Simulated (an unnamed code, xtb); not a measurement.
## Worked example: B(CH3)2(NH2) + CH7NSi → B(CH3)2(SiH3) + CH6N2

Species: B(CH3)2(NH2), singlet; CH7NSi `CN[SiH3]`, singlet; B(CH3)2(SiH3), singlet; CH6N2 (methylhydrazine) `CNN`, singlet. The partners trade NH2 for SiH3: B–NH2 and N–SiH3 bonds give way to B–SiH3 and N–NH2.

Shapes, held fixed at every level: PBE0-D4/def2-TZVP. Flexible molecules stand in one conformer, not always the lowest. Programs: unnamed code, xtb 6.7.1. The zero-point and thermal change to 298 K, harmonic and unscaled (PBE0-D4/def2-TZVP), is -3.3 kJ/mol.

At CCSD(T)/CBS estimate; 1 Eh = 2625.50 kJ/mol:

```
      species  energy (Eh)
 B(CH3)2(NH2)  -160.489878
       CH7NSi  -386.049483
B(CH3)2(SiH3)  -395.385824
        CH6N2  -151.016748
```

Question: Work out ΔH(298 K) of the reaction at this level.

Answer: 
1. Products less reactants: (-395.385824) + (-151.016748) − [(-160.489878) + (-386.049483)] = 0.136789 Eh = +359.1 kJ/mol.
2. With the thermal change: +359.1 + (-3.3) = +355.8 kJ/mol.

Other levels give +329.5 (PBE-D4/def2-TZVPP) to +370.9 kJ/mol (MP2/def2-TZVPP). No measured value is set beside it here. The CBS estimate extrapolates MP2 from def2-TZVPP and def2-QZVPP and adds CCSD(T) − MP2 in the triple-zeta set, cores frozen.
